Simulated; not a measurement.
`F/C=[CH]\[GeH2][F]` + `[CH3][GeH3]` → `[F][GeH2][CH2][GeH3]` + `C=CF`  (formal exchange of groups at a Ge–C bond)

Gas-phase electronic energies from the program, PBE0-D4/def2-TZVP geometries. CCSD(T)/CBS is the MP2 limit (def2-TZVPP, def2-QZVPP) plus CCSD(T) − MP2 in def2-TZVPP, frozen cores. DFT in def2-TZVPP. B3LYP here is the variant with VWN-RPA as its local correlation; programs differ in this. For Ge outer-core shells are correlated without core-valence functions, which leaves a few kJ/mol of doubt a bond. Scalar relativity is left out up to krypton. Each species was taken in one conformer, which may not be the lowest.

```tsv
species	B3LYP energy (Eh)
`F/C=[CH]\[GeH2][F]`	-2355.48402
`[CH3][GeH3]`	-2118.78294
`[F][GeH2][CH2][GeH3]`	-4296.35813
`C=CF`	-177.90694
```

(1) Work out ΔE.

Largest T1 diagnostic among the species: 0.012.

Answers

(1) ΔE = (-4296.35813) + (-177.90694) − (-2355.48402) − (-2118.78294) = 0.00189 Eh = +0.05 eV. CCSD(T)/CBS gives -0.03 eV.

In def2-TZVPP, CCSD(T) changes the Hartree–Fock value by −0.04 eV (the triples alone add −0.00 eV) and MP2 changes it by −0.04 eV.

Wall-clock times of runs on species here (6 to 11 atoms): PBE0-D4/def2-TZVPP single point (4 runs), 1.1 to 6 s each on 2 to 4 threads; PBE0-D4/def2-TZVP vibrational analysis (2 runs), 30 to 84 s each on 2 threads. They ran on AMD EPYC 7R13 or Arm Neoverse V1 (where recorded). Some hosts were shared, so the times are rough. The program was a development build.
